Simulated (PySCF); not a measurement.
H₆Al₂O₂, singlet, geometry from GFN2-xTB (such geometries of metal compounds can be far from the true shape), with bond 6-1 at 1.6 times its length; DF-B3LYP/def2-SVP (PySCF).

PySCF was given this input:
```python
from pyscf import gto, scf, dft

mol = gto.Mole()
mol.atom = '''
    Al    1.368479    0.159659    0.003086
    Al   -1.368479   -0.159659   -0.003086
    O    -0.140818    1.207089   -0.005295
    H    -0.251657    2.157200   -0.009463
    H     2.064099    0.246815    1.372003
    H     2.493416    0.281308   -2.182132
    O     0.140818   -1.207089    0.005295
    H     0.251657   -2.157200    0.009463
    H    -2.071565   -0.235690    1.362675
    H    -2.064099   -0.246815   -1.372003
'''
mol.basis = 'def2-svp'
mol.charge = 0
mol.spin = 0
mol.verbose = 4
mol.build()

mf = dft.RKS(mol)
mf.xc = 'b3lyp'
mf = mf.density_fit(auxbasis='def2-universal-jkfit')
mf.kernel()
mf.analyze()
```

**Question.** What does PySCF print? Leave out banner, timings and long lists.

**Answer.** 
```
PySCF version 2.14.0

[INPUT] verbose = 4
[INPUT] num. atoms = 10
[INPUT] num. electrons = 48
[INPUT] charge = 0
[INPUT] spin (= nelec alpha-beta = 2S) = 0
[INPUT] symmetry False subgroup None
[INPUT] Mole.unit = angstrom
[INPUT] Symbol           X                Y                Z      unit          X                Y                Z       unit  Magmom
[INPUT]  1 Al     1.368479000000   0.159659000000   0.003086000000 AA    2.586050517219   0.301711783322   0.005831694820 Bohr   0.0
[INPUT]  2 Al    -1.368479000000  -0.159659000000  -0.003086000000 AA   -2.586050517219  -0.301711783322  -0.005831694820 Bohr   0.0
[INPUT]  3 O     -0.140818000000   1.207089000000  -0.005295000000 AA   -0.266107453409   2.281067617975  -0.010006099830 Bohr   0.0
[INPUT]  4 H     -0.251657000000   2.157200000000  -0.009463000000 AA   -0.475562807330   4.076517195912  -0.017882478317 Bohr   0.0
[INPUT]  5 H      2.064099000000   0.246815000000   1.372003000000 AA    3.900581803989   0.466412753435   2.592709912082 Bohr   0.0
[INPUT]  6 H      2.493416000000   0.281308000000  -2.182132000000 AA    4.711873354609   0.531595076649  -4.123631847649 Bohr   0.0
[INPUT]  7 O      0.140818000000  -1.207089000000   0.005295000000 AA    0.266107453409  -2.281067617975   0.010006099830 Bohr   0.0
[INPUT]  8 H      0.251657000000  -2.157200000000   0.009463000000 AA    0.475562807330  -4.076517195912   0.017882478317 Bohr   0.0
[INPUT]  9 H     -2.071565000000  -0.235690000000   1.362675000000 AA   -3.914690499235  -0.445389550299   2.575082546792 Bohr   0.0
[INPUT] 10 H     -2.064099000000  -0.246815000000  -1.372003000000 AA   -3.900581803989  -0.466412753435  -2.592709912082 Bohr   0.0

nuclear repulsion = 225.254775194111
number of shells = 46
number of NR pGTOs = 162
number of NR cGTOs = 94
basis = def2-svp
ecp = {}

******** <class 'pyscf.df.df_jk.DFRKS'> ********
method = DFRKS
initial guess = minao
damping factor = 0
level_shift factor = 0
DIIS = <class 'pyscf.scf.diis.CDIIS'>
diis_start_cycle = 1
diis_space = 8
diis_damp = 0
SCF conv_tol = 1e-09
SCF conv_tol_grad = None
SCF max_cycles = 50
direct_scf = False
XC library pyscf.dft.libxc version 7.1.2
    S. Lehtola, C. Steigemann, M. J. T. Oliveira, and M. A. L. Marques,  SoftwareX 7, 1–5 (2018)
XC functionals = b3lyp
    P. J. Stephens, F. J. Devlin, C. F. Chabalowski, and M. J. Frisch,  J. Phys. Chem. 98, 11623 (1994)
radial grids:
    Treutler-Ahlrichs [JCP 102, 346 (1995); DOI:10.1063/1.469408] (M4) radial grids

becke partition: Becke, JCP 88, 2547 (1988); DOI:10.1063/1.454033
pruning grids: <function nwchem_prune>
grids dens level: 3
symmetrized grids: False
atomic radii adjust function: <function treutler_atomic_radii_adjust>
small_rho_cutoff = 0
Set gradient conv threshold to 3.16228e-05
Initial guess from minao.
tot grids = 125376
******** <class 'pyscf.df.df.DF'> ********
auxbasis = def2-universal-jkfit
init E= -638.838297221351
  HOMO = -0.255641347351684  LUMO = -0.0770147470386857  gap/eV = 4.86068
cycle= 1 E= -638.609311057353  delta_E= 0.229  |g|= 0.936  |ddm|= 2.94
  HOMO = -0.193677656154189  LUMO = -0.00995490281659086  gap/eV = 4.99935
cycle= 2 E= -638.381708420015  delta_E= 0.228  |g|= 1.44  |ddm|= 1.66
  HOMO = -0.22099004063084  LUMO = -0.0273731991602734  gap/eV = 5.26858
cycle= 3 E= -638.772052016619  delta_E= -0.39  |g|= 0.0819  |ddm|= 1.13
  HOMO = -0.234563003621659  LUMO = -0.0263270302892535  gap/eV = 5.66639
cycle= 4 E= -638.773864097145  delta_E= -0.00181  |g|= 0.0329  |ddm|= 0.174
  HOMO = -0.229387181850666  LUMO = -0.0261707832127547  gap/eV = 5.52980
cycle= 5 E= -638.774575877171  delta_E= -0.000712  |g|= 0.00657  |ddm|= 0.0741
  HOMO = -0.229969449896334  LUMO = -0.0260014406329758  gap/eV = 5.55025
cycle= 6 E= -638.77459683088  delta_E= -2.1e-05  |g|= 0.000545  |ddm|= 0.0112
  HOMO = -0.229955847010125  LUMO = -0.0259835220724218  gap/eV = 5.55037
cycle= 7 E= -638.774596911566  delta_E= -8.07e-08  |g|= 9.48e-05  |ddm|= 0.000863
  HOMO = -0.229947462744636  LUMO = -0.0259779609112787  gap/eV = 5.55029
cycle= 8 E= -638.774596914877  delta_E= -3.31e-09  |g|= 1.71e-05  |ddm|= 0.000159
  HOMO = -0.229949533505224  LUMO = -0.025979247661096  gap/eV = 5.55031
cycle= 9 E= -638.774596914955  delta_E= -7.8e-11  |g|= 2.96e-06  |ddm|= 2.7e-05
  HOMO = -0.229949565710467  LUMO = -0.0259792703585227  gap/eV = 5.55031
Extra cycle  E= -638.774596914953  delta_E= 2.5e-12  |g|= 2.98e-06  |ddm|= 6.63e-06
converged SCF energy = -638.774596914953
**** SCF Summaries ****
Total Energy =                        -638.774596914952781
Nuclear Repulsion Energy =             225.254775194110636
One-electron Energy =                -1332.753534571367709
Two-electron Energy =                  468.724162462304321
Two-electron Coulomb Energy =          525.566810386563930
DFT Exchange-Correlation Energy =      -56.842647924259616
HOMO-LUMO gap [eV] =                     5.550314443435166
**** MO energy ****
MO #1   energy= -56.0777720600573  occ= 2
MO #2   energy= -56.0306124515607  occ= 2
MO #3   energy= -19.1909929617985  occ= 2
MO #4   energy= -19.1909568976808  occ= 2
MO #5   energy= -4.17288938206903  occ= 2
MO #6   energy= -4.13407512629432  occ= 2
MO #7   energy= -2.73025719393954  occ= 2
MO #8   energy= -2.72964293010738  occ= 2
MO #9   energy= -2.72598278634797  occ= 2
MO #10  energy= -2.69195435220988  occ= 2
MO #11  energy= -2.69067767377372  occ= 2
MO #12  energy= -2.68581271846998  occ= 2
MO #13  energy= -1.04887867041219  occ= 2
MO #14  energy= -1.02548932486567  occ= 2
MO #15  energy= -0.632912963645314 occ= 2
MO #16  energy= -0.538058597444997 occ= 2
MO #17  energy= -0.494544640512107 occ= 2
MO #18  energy= -0.448371254605838 occ= 2
MO #19  energy= -0.42364928962646  occ= 2
MO #20  energy= -0.381425577522238 occ= 2
MO #21  energy= -0.363446507630573 occ= 2
MO #22  energy= -0.334100464589818 occ= 2
MO #23  energy= -0.289005535857788 occ= 2
MO #24  energy= -0.229949565710467 occ= 2
MO #25  energy= -0.0259792703585227 occ= 0
MO #26  energy= -0.0221838244920973 occ= 0
MO #27  energy= 0.0107873407021875 occ= 0
MO #28  energy= 0.0255669989298757 occ= 0
MO #29  energy= 0.0495608923008057 occ= 0
MO #30  energy= 0.0782873471556205 occ= 0
MO #31  energy= 0.0800983209189615 occ= 0
MO #32  energy= 0.121816192850901  occ= 0
 ** Mulliken pop on meta-lowdin orthogonal AOs  **
 ** Mulliken pop  **
 ** Mulliken atomic charges  **
charge of    0Al =      0.65569
charge of    1Al =      0.71538
charge of    2O =     -0.67929
charge of    3H =      0.36146
charge of    4H =     -0.16379
charge of    5H =     -0.19445
charge of    6O =     -0.67929
charge of    7H =      0.36146
charge of    8H =     -0.18966
charge of    9H =     -0.18753
Dipole moment(X, Y, Z, Debye): -1.15874, -0.12696,  1.87316
```
